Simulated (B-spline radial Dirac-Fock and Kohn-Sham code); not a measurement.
The computed values come from a radial atomic solver: Dirac-Fock (average of configuration) total-energy differences with a finite nucleus, the Breit interaction including its frequency dependence, and self-energy and vacuum-polarisation corrections. Electron correlation is not included.

Q: Identify the element and charge state from the binding energies below (tabulated ground configuration; the least bound level is included).

```csv
level,binding energy (eV)
K,73388.5
M1,4599.5
M2,4349.2
M3,4026.7
M5,3547.3
N3,1857.7
"N4,5",1683.5
```

A: Re³⁸⁺: Z = 75 with 37 electrons, [Kr] 4d1. The hydrogen-like estimate √(E/Ry) = 73.4 for the K level lies 1.6 below Z (screening lowers it, relativity raises it); the outermost level, at 1683.5 eV, fixes the charge.

Q: An atom or ion in its tabulated ground configuration has these computed binding energies (the last is its least bound level). Which is it?

```csv
level,binding energy (eV)
1s,174377.9
2s,43864.0
2p,38027.5
```

A: Db⁹⁸⁺: Z = 105 with 7 electrons, [He] 2s2 2p3. The hydrogen-like estimate √(E/Ry) = 113.2 for the K level lies 8.2 above Z (screening lowers it, relativity raises it); the outermost level, at 38027.5 eV, fixes the charge.

Q: An atom or ion in its tabulated ground configuration has these computed binding energies (the last is its least bound level). Which is it?

| level | binding energy (eV) |
| --- | --- |
| L1 | 8177.1 |
| L2 | 7771.6 |
| L3 | 7255.8 |
| M2 | 2391.4 |
| M3 | 2282.7 |
| M4 | 1993.1 |
| N2,3 | 1070.8 |

A: Nd²⁹⁺: Z = 60 with 31 electrons, [Ar] 3d10 4s2 4p1.

Q: Identify the element and charge state from the binding energies below (tabulated ground configuration; the least bound level is included).

```
level  binding energy (eV)
   L1               6308.5
   L2               5985.9
   L3               5711.7
   M1               2180.8
   M2               2049.5
   M3               1989.0
 M4,5               1793.7
```

A: Te³⁰⁺: Z = 52 with 22 electrons, [Ar] 3d4.

Q: An atom or ion in its tabulated ground configuration has these computed binding energies (the last is its least bound level). Which is it?

| level | binding energy (eV) |
| --- | --- |
| K | 165491.1 |
| L1 | 39349.9 |
| L2 | 38432.6 |
| M1 | 15510.9 |
| M2,3 | 13850.5 |

A: Rf⁸⁷⁺: Z = 104 with 17 electrons, [Ne] 3s2 3p5. The hydrogen-like estimate √(E/Ry) = 110.3 for the K level lies 6.3 above Z (screening lowers it, relativity raises it); the outermost level, at 13850.5 eV, fixes the charge.
